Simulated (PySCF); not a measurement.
The dipole of `C1CCO[SiH2]O1` from its density and from atomic charges.

Coordinates (PBE0-D3(BJ)/def2-SVP, Å) and charges (e) from the PBE0/pcSseg-1 density (PySCF):

| atom | x | y | z | Mulliken | IAO | Hirshfeld | ESP-fitted |
| --- | --- | --- | --- | --- | --- | --- | --- |
| C1 | -1.077 | 0.067 | -0.622 | -0.3016 | -0.2900 | -0.0807 | -0.1397 |
| C2 | -0.192 | 1.290 | -0.418 | +0.0709 | -0.0466 | +0.0077 | +0.2210 |
| O3 | 1.182 | 0.968 | -0.492 | -0.6388 | -0.6493 | -0.2427 | -0.5192 |
| Si4 | 1.749 | -0.326 | 0.388 | +0.9890 | +1.1787 | +0.4529 | +0.7861 |
| O5 | 0.533 | -1.463 | 0.378 | -0.6389 | -0.6492 | -0.2427 | -0.5166 |
| C6 | -0.810 | -1.025 | 0.406 | +0.0715 | -0.0465 | +0.0078 | +0.2065 |
| H7 | -0.900 | -0.340 | -1.632 | +0.1351 | +0.1419 | +0.0414 | +0.0820 |
| H8 | -2.137 | 0.368 | -0.569 | +0.1249 | +0.1424 | +0.0500 | +0.0216 |
| H9 | -0.400 | 2.047 | -1.191 | +0.1275 | +0.1486 | +0.0471 | +0.0370 |
| H10 | -0.423 | 1.759 | 0.560 | +0.1018 | +0.1159 | +0.0338 | +0.0118 |
| H11 | 2.045 | 0.096 | 1.791 | -0.1502 | -0.1771 | -0.0877 | -0.1452 |
| H12 | 2.951 | -0.886 | -0.274 | -0.1203 | -0.1333 | -0.0678 | -0.1028 |
| H13 | -1.071 | -0.656 | 1.419 | +0.1018 | +0.1159 | +0.0337 | +0.0168 |
| H14 | -1.451 | -1.900 | 0.211 | +0.1274 | +0.1485 | +0.0470 | +0.0407 |

Task: What dipole does each set of charges give (1 e·Å = 4.803 D), and what does the density give?

Result: The full density gives (-1.88, 0.60, 0.27) D, 1.99 D in size; dipole vectors point from the negative to the positive end.

```json
{"scheme": "Mulliken", "μx": "-2.64", "μy": "1.03", "μz": "0.92", "size (D)": "2.99", "share of the full size (%)": "150", "angle to the full dipole (°)": "11"}
{"scheme": "IAO", "μx": "-1.58", "μy": "0.77", "μz": "0.98", "size (D)": "2.01", "share of the full size (%)": "101", "angle to the full dipole (°)": "23"}
{"scheme": "Hirshfeld", "μx": "-0.99", "μy": "0.33", "μz": "0.19", "size (D)": "1.06", "share of the full size (%)": "53", "angle to the full dipole (°)": "3"}
{"scheme": "ESP-fitted", "μx": "-1.87", "μy": "0.60", "μz": "0.29", "size (D)": "1.99", "share of the full size (%)": "100", "angle to the full dipole (°)": "1"}
```

Task: Which set comes closest?

Result: Length of the difference vector: ESP-fitted 0.03 D, IAO 0.79 D, Hirshfeld 0.93 D, Mulliken 1.10 D. Closest: ESP-fitted. ESP charges are fitted to the potential around the molecule, whose slowest-falling term is the dipole's. The schemes that divide the density aren't constrained to reproduce the dipole.

Task: What is left for the Hirshfeld atoms' own dipoles?

Result: The Hirshfeld atoms' densities add up to the full density, so μ = Σ q r + Σ (atomic dipoles). The atomic dipoles sum to (-1.88, 0.60, 0.27) − (-0.99, 0.33, 0.19) = (-0.89, 0.27, 0.08) D, 0.93 D in size.

Task: With the origin at the mean of the coordinates, (0.000, 0.000, -0.003) Å, which are the largest single terms, by size, of the ESP-fitted dipole along the direction of the full one?

Result: Si4 -6.41, O3 +2.22, O5 +2.21, H12 +1.53, H11 +1.16 D; all 14 atoms together +1.99 D. The single terms depend on the origin, their sum doesn't.

Task: Give the size of the full dipole in other units.

Result: 1.99 D = 0.782 au = 0.414 e·Å = 6.63 × 10⁻³⁰ C·m.

Isolated species at its PBE0-D3(BJ)/def2-SVP geometry (one conformer only).

These values come from a run that also computed NMR shieldings. The run took 13 s of wall time (with the writing of density and orbital grids) on one thread, AMD EPYC 9R45 (x86_64), no GPU, shared host with 96 logical CPUs at a one-minute load of 52, and the process peaked at 0.86 GiB of memory.
